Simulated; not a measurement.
A nudged elastic band was laid between two geometries of C₃H₉NSi (14 atoms, charge 0, multiplicity 1).

All numbers below come from RKS PBE-D4/6-31G.

```yaml
movable_images: 5
climbing_image: yes
spring: 5.0 eV/Å²
optimiser: quadratic models (default)
start_path: IDPP
force_threshold: 0.05 eV/Å
iteration_limit: 60
end_points: relaxed
```

Initial state:

```xyz
14
Properties=species:S:1:pos:R:3
N -1.081 -1.182 1.815
C 0.209 -1.396 1.172
C 0.600 -0.457 0.038
C -0.164 0.559 -0.421
Si 0.339 1.716 -1.832
H -1.896 -1.364 1.229
H -1.167 -0.314 2.344
H 0.244 -2.438 0.794
H 0.999 -1.354 1.950
H 1.585 -0.657 -0.411
H -1.141 0.718 0.063
H -0.641 1.653 -2.989
H 1.710 1.323 -2.344
H 0.393 3.164 -1.379
```

Final state:

```xyz
14
Properties=species:S:1:pos:R:3
N -1.284 -1.164 1.481
C 0.088 -1.419 1.057
C 0.580 -0.428 0.019
C -0.081 0.697 -0.333
Si 0.538 1.917 -1.641
H -1.542 -1.525 2.396
H -1.995 -1.329 0.769
H 0.265 -2.448 0.654
H 0.740 -1.344 1.951
H 1.536 -0.692 -0.455
H -1.022 0.907 0.194
H -0.441 2.056 -2.794
H 1.863 1.434 -2.202
H 0.742 3.308 -1.068
```

Which bonds break or form, and what moves?

No bond is made or broken. The dihedral H6–N1–C2–C3 goes from 67 to -156°.

Give the energies along the band, and the barrier.

It converged. The highest image is number 3 of 0 to 6, 4.4 kcal/mol above the first end and 3.4 kcal/mol above the last; the last end lies 1.0 kcal/mol above the first. A vibrational analysis at the climbing image gives one clearly imaginary mode, 364i cm⁻¹: a first-order saddle point. Limits of this set-up: no polarisation functions.

| image | path coordinate (Å) | energy (kcal/mol) | dihedral H6–N1–C2–C3 (°) |
| --- | --- | --- | --- |
| 0 | 0.00 | 0.0 | 67 |
| 1 | 0.69 | 1.4 | 109 |
| 2 | 1.39 | 1.6 | 168 |
| 3 | 2.08 | 4.4 | 154 |
| 4 | 2.58 | 3.2 | 170 |
| 5 | 3.08 | 1.5 | -171 |
| 6 | 3.58 | 1.0 | -156 |

What is the geometry of the highest image?


```xyz
14
Properties=species:S:1:pos:R:3
N -1.184 -1.203 1.685
C 0.063 -1.492 1.009
C 0.520 -0.448 0.017
C -0.138 0.671 -0.366
Si 0.563 1.906 -1.622
H -1.727 -1.985 2.033
H -1.724 -0.400 1.386
H 0.027 -2.461 0.453
H 0.896 -1.620 1.740
H 1.511 -0.660 -0.409
H -1.128 0.904 0.050
H -0.339 2.050 -2.835
H 1.921 1.419 -2.087
H 0.725 3.291 -1.024
```

What are the harmonic wavenumbers there?

364i, 101, 143, 175, 197, 262, 292, 539, 564, 585, 739, 798, 864, 881, 905, 912, 971, 1006, 1119, 1170, 1239, 1245, 1339, 1387, 1503, 1647, 1656, 2093, 2106, 2123, 2855, 2870, 3079, 3085, 3558, 3680 cm⁻¹.

Run time: 6.4 min on 1 thread of Arm Neoverse V1, on a shared host, peak memory 0.13 GiB.
